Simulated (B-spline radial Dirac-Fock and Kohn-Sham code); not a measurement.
# X-ray scattering factor of Np⁴⁴⁺

System: neptunium as Np⁴⁴⁺ in the configuration [Kr] 4d10 4f3.

Model: Dirac-Fock orbitals of the configuration average with a finite nucleus. Program: a radial finite-basis atomic code. f₀ is the Fourier transform of the spherical electron density, S the Waller-Hartree incoherent function, and s = sin θ/λ.

```
s (Å⁻¹)      f₀       S
      0  49.000   0.000
   0.05  48.949   0.040
    0.1  48.795   0.159
   0.15  48.540   0.355
    0.2  48.187   0.626
   0.25  47.738   0.968
    0.3  47.199   1.376
   0.35  46.573   1.845
    0.4  45.867   2.368
   0.45  45.087   2.940
    0.5  44.240   3.553
    0.6  42.374   4.878
    0.7  40.328   6.292
    0.8  38.167   7.750
    0.9  35.949   9.216
      1  33.732  10.660
    1.1  31.564  12.067
    1.2  29.486  13.426
    1.4  25.719  15.989
    1.6  22.572  18.355
    1.8  20.063  20.547
      2  18.117  22.578
    2.5  14.916  26.947
      3  12.761  30.332
    3.5  10.842  32.935
      4   9.085  35.003
      5   6.521  38.156
      6   5.209  40.476
```

f₀ starts at the number of electrons, 49, and has fallen to half at s ≈ 1.48 Å⁻¹. The sum of ⟨r²⟩ over the electrons is 2.795 bohr².

Values without a named source are computed, but for edge energies of neutral atoms, which are taken from tables.
